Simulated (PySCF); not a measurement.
Compound: C₂H₇Ge₂NS.
SMILES: `C#[C][Ge@H]([NH2])[S][GeH3]`

The closed-shell SCF was solved with PySCF and density fitting under several settings on one GFN2-xTB geometry (grid level 2 and gas phase unless stated).

```json
{"settings": "PBE0/pcSseg-1", "basis functions": "192", "SCF cycles": "12", "E (Eh)": "-4686.0620", "HOMO (eV)": "-7.32", "LUMO (eV)": "-0.40", "dipole (D)": "1.94"}
{"settings": "PBE0/def2-SVPD", "basis functions": "219", "SCF cycles": "12", "E (Eh)": "-4685.8032", "HOMO (eV)": "-7.31", "LUMO (eV)": "-0.54", "dipole (D)": "1.73"}
{"settings": "HF/pcSseg-1, start guess atom", "basis functions": "192", "SCF cycles": "13", "E (Eh)": "-4681.9837", "HOMO (eV)": "-10.11", "LUMO (eV)": "3.15", "dipole (D)": "2.06"}
{"settings": "PBE0/ANO-RCC-VDZP", "basis functions": "149", "SCF cycles": "12", "E (Eh)": "-4659.9282", "HOMO (eV)": "-7.28", "LUMO (eV)": "-0.33", "dipole (D)": "1.80"}
{"settings": "PBE0/6-31G*, grid level 1, energy threshold 1e-11 Eh", "basis functions": "138", "SCF cycles": "12", "E (Eh)": "-4685.9284", "HOMO (eV)": "-7.10", "LUMO (eV)": "-0.19", "dipole (D)": "2.08"}
```

Question: Estimate the rows for these settings: (1) PBE0/3-21G, fitting basis def2-qzvpp-jkfit; (2) mPW1PW91/STO-3G, IEF-PCM chloroform, grid level 3, damping 0.1 at the start, DIIS from the seventh cycle.

Answer: 
```json
{"settings": "PBE0/3-21G, fitting basis def2-qzvpp-jkfit", "basis functions": "98", "SCF cycles": "10", "E (Eh)": "-4663.7241", "HOMO (eV)": "-7.05", "LUMO (eV)": "-0.28", "dipole (D)": "2.87"}
{"settings": "mPW1PW91/STO-3G, IEF-PCM chloroform, grid level 3, damping 0.1 at the start, DIIS from the seventh cycle", "basis functions": "67", "SCF cycles": "17", "E (Eh)": "-4633.7938", "HOMO (eV)": "-3.66", "LUMO (eV)": "3.96", "dipole (D)": "1.39"}
```

Question: Over all rows, what range does the HOMO–LUMO gap span?

Answer: From 6.77 eV to 13.26 eV.

Question: And the dipole moment?

Answer: From 1.39 D (mPW1PW91/STO-3G, IEF-PCM chloroform, grid level 3, damping 0.1 at the start, DIIS from the seventh cycle) to 2.87 D (PBE0/3-21G, fitting basis def2-qzvpp-jkfit); the largest is 2.06 times the smallest, and the median is 1.94 D.

Question: Compare two rows with the functional PBE0: PBE0/ANO-RCC-VDZP and PBE0/6-31G*, grid level 1, energy threshold 1e-11 Eh. Which energy is lower, and by how much?

Answer: PBE0/6-31G*, grid level 1, energy threshold 1e-11 Eh (138 functions) lies 26.0002 Eh or 16315 kcal/mol below PBE0/ANO-RCC-VDZP (149 functions). The smaller set gives the lower energy; the two sets aren't nested, so the variational bound doesn't order them by size.

Cycle counts include a coarse-grid stage where the run had one. All basis functions are spherical, in the Pople sets too. ANO-RCC sets were contracted for a scalar-relativistic Hamiltonian, but ran non-relativistically here. The structure is a single GFN2-xTB conformer; no vibrational corrections.

Shape of the structure used: `[CH:1]#[C:2][Ge@H:3]([NH2:4])[S:5][GeH3:6]`: C2–Ge3–S5–Ge6 48°, H–N4–Ge3–C2 -170°, H–N4–Ge3–C2 59°.

Wall time of the runs with 13 atoms in the input: PBE0/3-21G NMR shielding, 12 s; mPW1PW91/STO-3G indirect spin-spin coupling, 14 s; PBE0/6-31G* NMR shielding, 16 s; HF/pcSseg-1 NMR shielding, 23 s; PBE0/pcSseg-1 NMR shielding, 33 s; PBE0/ANO-RCC-VDZP indirect spin-spin coupling, 45 s; TDDFT PBE0/def2-SVPD, 47 s. They ran on one thread of Arm Neoverse V1. This isn't a like-for-like benchmark. The hosts were shared with other jobs, which can slow a run.
